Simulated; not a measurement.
Species: Pm+. Configuration: [Kr] 4d10 4f6 5s2 5p5 6s1 (not the ground configuration).

Calculated with a radial shooting solver on a logarithmic mesh with Libxc functionals: scalar-relativistic Kohn-Sham, AM05, spin-polarised, spherical densities, finite nucleus; open shells are filled with parallel spins first (spin-orbit coupling, left out, can overturn this in heavy ions); Fermi nuclear charge, rms radius 4.962 fm.

Energy parts (eV):
total: -272453.17
kinetic: 290505.06
electron-nucleus: -662463.61
Hartree: 105550.14
exchange-correlation: -6044.77

Orbitals (lengths in bohr, moments of r in powers of bohr; <r^-3> diverges for s and p1/2; r(max) is where P^2 peaks):
| orbital | occ. | eigenvalue (eV) | r(max) | <r^-3> |
|---|---|---|---|---|
| 1s up | 1 | -44979.69 | 0.01480 | - |
| 1s down | 1 | -44979.62 | 0.01480 | - |
| 2s up | 1 | -7316.459 | 0.08386 | - |
| 2s down | 1 | -7316.376 | 0.08386 | - |
| 2p up | 3 | -6536.779 | 0.06763 | 9567 |
| 2p down | 3 | -6536.693 | 0.06763 | 9567 |
| 3s up | 1 | -1596.770 | 0.2388 | - |
| 3s down | 1 | -1595.065 | 0.2388 | - |
| 3p up | 3 | -1351.897 | 0.2340 | 1961 |
| 3p down | 3 | -1350.195 | 0.2339 | 1965 |
| 3d up | 5 | -1015.566 | 0.1917 | 267.4 |
| 3d down | 5 | -1014.232 | 0.1916 | 267.9 |
| 4s up | 1 | -320.4959 | 0.5524 | - |
| 4s down | 1 | -316.2992 | 0.5522 | - |
| 4p up | 3 | -240.2572 | 0.5768 | 429.1 |
| 4p down | 3 | -236.0275 | 0.5765 | 429.3 |
| 4d up | 5 | -126.9714 | 0.6039 | 48.05 |
| 4d down | 5 | -122.6509 | 0.6033 | 48.11 |
| 4f up | 6 | -7.5724 | 0.6467 | 5.155 |
| 4f down | 0 | -3.5638 | 0.6480 | 4.730 |
| 5s up | 1 | -48.5330 | 1.294 | - |
| 5s down | 1 | -44.8463 | 1.304 | - |
| 5p up | 3 | -29.3984 | 1.470 | 57.34 |
| 5p down | 2 | -26.2879 | 1.492 | 53.66 |
| 6s up | 1 | -8.8225 | 3.452 | - |

The highest occupied level is 4f up at -7.572 eV. The density falls to 0.001 e/bohr^3 at r = 4.59 bohr. The spin density at the nucleus is 25.74 e/bohr^3 (1s -0.26, 2s -0.50, 3s -9.18, 4s 0.08, 5s 8.80, 6s 26.82). Spin moment in Bohr magnetons: 8. Summed over all electrons, <r^2> = 59.00 bohr^2, which gives a Langevin (diamagnetic) susceptibility term of -46.7 x 10^-6 cm^3/mol.

The calculation behind this took 0.37 s (wall time) on one thread (processor not recorded).
